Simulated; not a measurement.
A set of 12 reactions (atomization), with CCSD(T)/CBS values in kJ/mol:

```tsv
reaction	ΔE
`CO[SiH2]S[SiH2]O` → C• + 8 H• + 2 O• + S• + 2 Si•	5028.6
`C/N=C(\N)O` → 2 C• + 6 H• + 2 N• + O•	4287.9
`CC(C)[SiH3]` → 3 C• + 10 H• + Si•	5082.6
`C[SiH2]C[AsH2]` → As• + 2 C• + 9 H• + Si•	4322.9
`C[SiH](F)[ZnH]` → C• + F• + 5 H• + Si• + Zn (atom)	2849.5
`Fc1ccc[se]1` → 4 C• + F• + 3 H• + Se•	3946.0
`O[SiH2]NC1=CB1` → B• + 2 C• + 6 H• + N• + O• + Si•	4772.3
`CCC[S][AlH2]` → Al• + 3 C• + 9 H• + S•	4994.8
`[F][In]` → F• + In•	552.0
`N=C(N)[SiH2]Cl` → C• + Cl• + 5 H• + 2 N• + Si•	3540.4
`C=C[SiH](N)CC` → 4 C• + 11 H• + N• + Si•	6552.4
`[OH][Ge]([F])([Cl])[Cl]` → 2 Cl• + F• + Ge• + H• + O•	2038.5
```

Computed with an electronic-structure code on PBE0-D4/def2-TZVP structures; ΔE is electronic, products minus reactants. CCSD(T)/CBS adds triple-zeta CCSD(T) − MP2 to the extrapolated MP2 energy (def2 sets, frozen cores). This one scheme is used for every species, atoms too. DFT in def2-TZVPP. B3LYP here is the variant with VWN-RPA as its local correlation; programs differ in this. No spin–orbit coupling; open shells (•) take unrestricted orbitals. Spin–orbit coupling would lower the free atoms: a little for Al, B, C, Cl, F, O, S, Si; clearly for Ge, Se; strongly for In. def2 core potentials past Kr. For As, Ge, In, Se outer-core shells are correlated without core-valence functions, so the limit isn't a true one: a few kJ/mol of doubt a bond, and 10 to 20 or more in all where bonds break to atoms. Scalar relativity is left out up to krypton. Each species was taken in one conformer, which may not be the lowest.

Question: Give the mean, mean absolute and largest difference (level minus CCSD(T)/CBS, kJ/mol) for: B3LYP-D4, ωB97X-V, B2PLYP, PBE, r2SCAN, PBE0, B3LYP, HF/def2-TZVPP, SCS-MP2/def2-TZVPP, CCSD/def2-TZVPP, CCSD(T)/def2-TZVPP, HF/def2-QZVPP, MP2/CBS(def2), CCSD/CBS(def2). (Estimate.)

Answer: Computed: 
```csv
level,mean,mean absolute,largest
B3LYP-D4,-2.9,20.8,-60.1
ωB97X-V,15.9,17.8,35.5
B2PLYP,-45.9,45.9,-91.1
PBE,49.5,56.6,177.5
r2SCAN,3.4,12.7,44.9
PBE0,-16.0,32.8,-92.7
B3LYP,-41.8,42.0,-99.7
HF/def2-TZVPP,-1100.9,1100.9,-1681.2
SCS-MP2/def2-TZVPP,-60.1,60.1,-99.8
CCSD/def2-TZVPP,-168.2,168.2,-241.7
CCSD(T)/def2-TZVPP,-107.2,107.2,-159.1
HF/def2-QZVPP,-1094.7,1094.7,-1672.7
MP2/CBS(def2),63.4,66.1,151.3
CCSD/CBS(def2),-61.0,61.0,-98.3
```

The largest T1 diagnostic in the set is 0.018, for Al• (customary mark 0.045).

CCSD(T)/CBS is a level of theory with its own doubt, and the functionals carry their triple-zeta basis error, so these figures describe this set and don't rank the functionals.

Wall-clock times of runs on species here (2 to 17 atoms): PBE0-D4/def2-TZVPP single point (12 runs), 0.6 to 4.9 s each on 2 to 4 threads, plus one NVIDIA H100 GPU for 2 of the runs; CCSD(T)/def2-QZVPP single point, 5.5 s on 2 threads; PBE0-D4/def2-TZVP relaxation (12 runs), 2.7 to 49 s each on 2 to 4 threads, plus one NVIDIA H100 GPU for 2 of the runs; CCSD(T)/def2-TZVPP single point (11 runs), 1.8 s to 15 min each on 2 to 4 threads, plus one NVIDIA H100 GPU for 2 of the runs. They ran on various AMD EPYC, Arm Neoverse and Intel Xeon processors. The hosts and some GPUs were shared with other jobs. The program was a development build.
